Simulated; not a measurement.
Values are calculated unless marked as measured or tabulated.
Polarisability of the argon ion Ar+, [Ne] 3s2 3p5, at imaginary frequency. Code: a radial shooting solver on a logarithmic mesh with Libxc functionals. Model: non-relativistic Kohn-Sham, LB94 model potential, spin-polarised, spherical densities, point nucleus; open shells are filled with parallel spins first. Response by self-consistent Sternheimer equations with the Hartree and adiabatic LDA kernel.

| w (hartree) | alpha1(iw) (bohr^3) |
|---|---|
| 0.00266 | 7.083 |
| 0.0143 | 7.081 |
| 0.0360 | 7.069 |
| 0.0697 | 7.031 |
| 0.118 | 6.936 |
| 0.186 | 6.732 |
| 0.280 | 6.337 |
| 0.413 | 5.657 |
| 0.605 | 4.635 |
| 0.892 | 3.356 |
| 1.35 | 2.076 |
| 2.12 | 1.075 |
| 3.59 | 0.4598 |
| 6.94 | 0.1570 |
| 17.5 | 0.03549 |

Static values: alpha1 = 7.083 bohr^3 (1.050 angstrom^3; uncoupled 11.13). C6 = 32.11, triple-dipole C9 = 167.4 atomic units. One-pole (London) frequency 4 C6 / (3 alpha1^2) = 0.854 hartree, against 1.023 for minus the highest occupied eigenvalue.

Timing: the calculation behind this needed 0.47 s (wall time) on one thread (processor not recorded).
